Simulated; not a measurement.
Two structures of CH4BFO2, singlet, reached by relaxing down either side of one saddle point (PBE0-D4/def2-TZVP). Energies are electronic, without zero-point energy. Program: an electronic-structure code. Basis: def2-TZVPP and def2-QZVPP. Cores are frozen in the correlated methods. Extrapolation: Hartree–Fock as exp(−7.88 √X), correlation as X^−2.97. First:

```xyz
9
angstrom
B 0.1929 -1.0427 -0.1792
O 0.9668 -1.9054 -0.8809
O 0.3442 0.2963 -0.3103
C -0.4450 1.2254 0.4073
H 0.2095 1.8434 1.0248
F -0.7194 -1.5630 0.6416
H 1.5946 -1.4489 -1.4455
H -0.9674 1.8680 -0.3039
H -1.1763 0.7268 1.0460
```

Second:

```
atom    x (Å)    y (Å)    z (Å)
  B1  -0.2771  -0.5774   0.2595
  O2   1.2906  -0.7308  -0.3673
  O3  -1.0717  -0.1727  -0.7975
  C4  -0.8002   0.8552   0.2434
  H5   1.9573  -0.2934   0.1749
  F6  -0.3888  -1.6564   1.0550
  H7   1.2382  -0.2769  -1.2197
  H8  -0.2518   1.7159  -0.1405
  H9  -1.6964   1.1364   0.7922
```

**Question.** Which bonds change from the first to the second?

**Answer.** CH₄BFO₂ ([CH3][O][B]([OH])[F]) → CH₂BFO ([F][B]1[CH2][O]1) + H₂O (still joined by a long B–O bond); bonds formed: B1–C4, O2–H5; bonds broken: C4–H5; bonds weakened to dative contacts: B1–O2.

**Question.** Give the saddle point's structure and its height above each. (An estimate is asked for; the value comes from the calculation.)

**Answer.** The calculation gives: 373.4 kJ/mol above the first and 84.4 kJ/mol above the second (CCSD(T) at an estimated basis limit (MP2 extrapolated from triple and quadruple zeta, plus CCSD(T) − MP2 in triple zeta)).
| atom | x (Å) | y (Å) | z (Å) |
| --- | --- | --- | --- |
| B1 | -0.1986 | -0.7477 | 0.1012 |
| O2 | 1.3300 | -0.7216 | -0.2365 |
| O3 | -1.0453 | -0.1107 | -0.7718 |
| C4 | -0.5485 | 0.8501 | 0.2255 |
| H5 | 0.9124 | 0.2707 | 0.2261 |
| F6 | -0.4950 | -1.7570 | 0.9189 |
| H7 | 1.4559 | -0.6255 | -1.1894 |
| H8 | -0.1254 | 1.7336 | -0.2573 |
| H9 | -1.2854 | 1.1079 | 0.9832 |

No T1 diagnostic of these runs exceeds 0.013.

Labels in which every atom is bracketed show which atoms are joined, not bond orders.

For scale, one of the runs: CCSD(T)/def2-TZVPP, 211 basis functions, launched by `dft run in.yaml --threads 4 --pin off --events-out ev --progress --plain --max-ram 9574MiB`. Time: 87 s of wall clock on 4 CPU threads of an Arm Neoverse V1; the host was shared. Peak host memory: 3.3 GiB.
